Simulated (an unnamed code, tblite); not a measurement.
Forces on tetracene (C₁₈H₁₂) at its PBE-D4/def2-SVP geometry. Total charge 0; singlet.

The xTB rows come from tblite. LC-ωPBE has ω = 0.4 bohr⁻¹. Single mean-field runs in def2-TZVP are fitted with def2-universal-jkfit.

GFN2-xTB (tblite), largest force 0.68 eV/Å:

```xyz
30
positions Å, forces eV/Å
C     2.150    4.120    1.749   -0.215   -0.304   -0.150
C     3.247    3.219    1.937   -0.226   -0.296   -0.151
C     3.130    1.891    1.583   -0.072    0.394    0.066
C     1.912    1.381    1.020   -0.204    0.036   -0.066
C     1.764    0.036    0.651   -0.081    0.147    0.005
C     0.559   -0.460    0.096   -0.127    0.104   -0.022
C     0.402   -1.815   -0.280   -0.155    0.047   -0.046
C    -0.794   -2.299   -0.829   -0.083    0.200    0.017
C    -0.961   -3.672   -1.212   -0.379   -0.024   -0.144
C    -2.149   -4.120   -1.750    0.215    0.304    0.150
C    -3.247   -3.219   -1.938    0.225    0.296    0.152
C    -3.130   -1.892   -1.583    0.072   -0.394   -0.067
C    -1.912   -1.381   -1.020    0.204   -0.036    0.066
C    -1.764   -0.037   -0.650    0.081   -0.147   -0.005
C    -0.560    0.459   -0.095    0.127   -0.104    0.022
C    -0.403    1.815    0.280    0.155   -0.046    0.045
C     0.794    2.299    0.829    0.083   -0.200   -0.017
C     0.961    3.673    1.212    0.379    0.024    0.143
H     2.262    5.177    2.037   -0.034   -0.654   -0.165
H     4.188    3.595    2.367   -0.591   -0.196   -0.261
H     3.972    1.197    1.727   -0.517    0.416   -0.090
H     2.608   -0.657    0.795   -0.504    0.406   -0.088
H     1.246   -2.509   -0.135   -0.497    0.416   -0.083
H    -0.116   -4.363   -1.067   -0.509    0.426   -0.085
H    -2.261   -5.176   -2.039    0.034    0.654    0.166
H    -4.188   -3.595   -2.368    0.591    0.196    0.261
H    -3.972   -1.197   -1.726    0.517   -0.416    0.090
H    -2.608    0.656   -0.794    0.504   -0.406    0.088
H    -1.247    2.509    0.136    0.497   -0.416    0.083
H     0.116    4.364    1.066    0.509   -0.426    0.085
```

r2SCAN-D4/def2-TZVP (unnamed code), largest force 0.55 eV/Å:

```
C -0.229 -0.043 -0.093
C 0.017 -0.245 -0.051
C 0.057 0.204 0.068
C -0.045 -0.123 -0.045
C 0.009 0.069 0.020
C 0.038 -0.031 0.006
C -0.061 -0.026 -0.029
C 0.101 0.076 0.055
C -0.173 -0.108 -0.089
C 0.229 0.043 0.093
C -0.017 0.245 0.051
C -0.057 -0.204 -0.069
C 0.045 0.123 0.045
C -0.009 -0.069 -0.020
C -0.038 0.031 -0.006
C 0.062 0.026 0.028
C -0.101 -0.076 -0.055
C 0.173 0.108 0.088
H -0.058 -0.530 -0.145
H -0.471 -0.191 -0.216
H -0.406 0.336 -0.069
H -0.391 0.322 -0.067
H -0.392 0.321 -0.067
H -0.409 0.333 -0.070
H 0.058 0.530 0.146
H 0.471 0.191 0.216
H 0.406 -0.336 0.069
H 0.391 -0.322 0.067
H 0.392 -0.321 0.067
H 0.409 -0.333 0.071
```

LC-ωPBE/def2-TZVP (unnamed code), largest force 1.11 eV/Å:

```
C -0.993 -0.249 -0.420
C 0.017 -1.079 -0.247
C 0.254 0.990 0.324
C -0.668 -0.360 -0.328
C -0.054 0.534 0.106
C -0.380 0.312 -0.065
C -0.503 -0.077 -0.201
C 0.165 0.773 0.242
C -0.844 -0.504 -0.426
C 0.993 0.249 0.420
C -0.018 1.078 0.247
C -0.254 -0.989 -0.325
C 0.668 0.360 0.328
C 0.054 -0.534 -0.106
C 0.380 -0.312 0.065
C 0.503 0.077 0.201
C -0.165 -0.773 -0.241
C 0.845 0.505 0.425
H -0.079 -0.573 -0.163
H -0.506 -0.222 -0.236
H -0.439 0.390 -0.068
H -0.436 0.364 -0.073
H -0.442 0.356 -0.077
H -0.466 0.353 -0.087
H 0.078 0.573 0.163
H 0.506 0.222 0.236
H 0.439 -0.390 0.068
H 0.436 -0.364 0.073
H 0.442 -0.356 0.077
H 0.466 -0.353 0.087
```

Wall-clock times with 30 atoms in the input: r2SCAN-D4/def2-TZVP single point in the unnamed code, 18 s on 8 threads; LC-wPBE/def2-TZVP single point in the unnamed code, 26 s on 8 threads. They ran on Intel Xeon Platinum 8259CL. The times give a sense of scale, and aren't a controlled comparison. The hosts were shared, and the unnamed code was a development build.
